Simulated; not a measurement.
InH2(nPr) (C₃H₉In). Charge 0, multiplicity 1. Geometry PBE-D4/def2-SVP.

```xyz
13

C     0.399   -0.360   -0.597
C    -0.274    0.446    0.527
C     0.323    1.849    0.698
In   -0.465   -2.368   -0.847
H     0.219   -3.752   -0.011
H    -1.887   -2.605   -1.850
H     0.303    0.175   -1.566
H     1.485   -0.475   -0.394
H    -0.191   -0.100    1.494
H    -1.365    0.541    0.330
H     0.220    2.443   -0.234
H    -0.174    2.412    1.514
H     1.406    1.795    0.936
```

In the def2 sets In takes a core potential; there is no spin–orbit coupling. Another isomer (singlet) lies 0.55 eV lower at PBE0-D4/def2-TZVP; other spin states weren't run for this one.

Q: Estimate the orbital energies around the gap (eV) with PBE-D4/def2-TZVP, r2SCAN-D4/def2-TZVP, PBE0-D4/def2-SVP, PBE0-D4/def2-TZVP, CAM-B3LYP-D4/def2-TZVP.

A: 
| orbital | PBE-D4/def2-TZVP | r2SCAN-D4/def2-TZVP | PBE0-D4/def2-SVP | PBE0-D4/def2-TZVP | CAM-B3LYP-D4/def2-TZVP |
| --- | --- | --- | --- | --- | --- |
| HOMO−9 | -14.14 | -14.86 | -16.00 | -16.19 | -17.78 |
| HOMO−8 | -11.14 | -11.57 | -12.73 | -12.79 | -14.35 |
| HOMO−7 | -10.48 | -10.85 | -11.96 | -11.98 | -13.56 |
| HOMO−6 | -9.80 | -10.16 | -11.24 | -11.27 | -12.79 |
| HOMO−5 | -9.17 | -9.51 | -10.59 | -10.64 | -12.12 |
| HOMO−4 | -9.15 | -9.50 | -10.56 | -10.57 | -12.03 |
| HOMO−3 | -8.14 | -8.43 | -9.49 | -9.52 | -10.95 |
| HOMO−2 | -7.84 | -8.14 | -9.17 | -9.22 | -10.67 |
| HOMO−1 | -6.65 | -6.95 | -7.79 | -7.83 | -9.20 |
| HOMO | -5.97 | -6.17 | -7.06 | -7.06 | -8.36 |
| LUMO | -2.34 | -2.04 | -1.56 | -1.60 | -0.84 |
| LUMO+1 | -0.66 | -0.30 | 0.48 | 0.17 | 0.95 |
| LUMO+2 | 0.32 | 0.93 | 1.57 | 1.06 | 1.83 |
| LUMO+3 | 0.78 | 1.71 | 2.08 | 1.32 | 1.84 |
| LUMO+4 | 1.00 | 1.82 | 2.39 | 1.67 | 2.32 |
| LUMO+5 | 1.31 | 2.15 | 3.09 | 1.93 | 2.52 |

Wall times with 13 atoms in the input: PBE0-D4/def2-SVP single point, 1.5 s; PBE-D4/def2-TZVP single point, 2.8 s; PBE0-D4/def2-TZVP single point, 3 s; CAM-B3LYP-D4/def2-TZVP single point, 3.5 s; r2SCAN-D4/def2-TZVP single point, 3.5 s. They ran on 2 threads of Intel Xeon Platinum 8488C. Launch command: `dft run in.yaml --threads 2 --pin off --events-out ev --progress --plain --max-ram 4352MiB`. This isn't a like-for-like benchmark. The hosts were shared, and the program was a development build.
